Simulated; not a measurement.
Values are calculated unless marked as measured or tabulated.
Species: Pu XLIX. Configuration: [Kr] 4d10 (the NIST ground configuration).

Level of theory: Dirac Kohn-Sham, BLYP, spin-unpolarised, spherical densities, finite nucleus; Fermi nuclear charge, rms radius 5.8948 fm (a radial shooting solver on a logarithmic mesh with Libxc functionals).

Energy parts (Ry):
part                        energy
total                  -56273.6750
kinetic                 70312.1565
electron-nucleus      -138136.0764
Hartree                 12361.3026
exchange-correlation     -811.0577

Orbitals (lengths in bohr, moments of r in powers of bohr):
| orbital | occ. | eigenvalue (Ry) | <r^4> |
|---|---|---|---|
| 1s1/2 | 2 | -9124.741 | 1.750e-07 |
| 2s1/2 | 2 | -1853.684 | 0.00002347 |
| 2p1/2 | 2 | -1796.599 | 0.00001330 |
| 2p3/2 | 4 | -1483.406 | 0.00002604 |
| 3s1/2 | 2 | -593.4639 | 0.0008071 |
| 3p1/2 | 2 | -567.4549 | 0.0006786 |
| 3p3/2 | 4 | -493.7083 | 0.001088 |
| 3d3/2 | 4 | -452.6506 | 0.0006792 |
| 3d5/2 | 6 | -437.8377 | 0.0007754 |
| 4s1/2 | 2 | -258.9613 | 0.01283 |
| 4p1/2 | 2 | -247.2259 | 0.01249 |
| 4p3/2 | 4 | -224.1756 | 0.01799 |
| 4d3/2 | 4 | -205.8696 | 0.01647 |
| 4d5/2 | 6 | -201.2947 | 0.01809 |

The highest occupied level is 4d5/2 at -2738.8 eV. The electron density at the nucleus is 7.239e+06 e/bohr^3. The density falls to 0.001 e/bohr^3 at r = 0.89 bohr. Summed over all electrons, <r^2> = 2.347 bohr^2, which gives a Langevin (diamagnetic) susceptibility term of -1.86 x 10^-6 cm^3/mol. For comparison, the ionisation energy in NIST's Atomic Spectra Database is 2774 eV (theoretical). In exact Kohn-Sham theory the highest level is minus the ionisation energy; the functional's error, spin-orbit coupling or QED terms that a run lacks, the filling of open shells and the uncertainty of a tabulated value can all part the two.

The calculation behind this took 0.1 s (wall time) on one thread (processor not recorded).
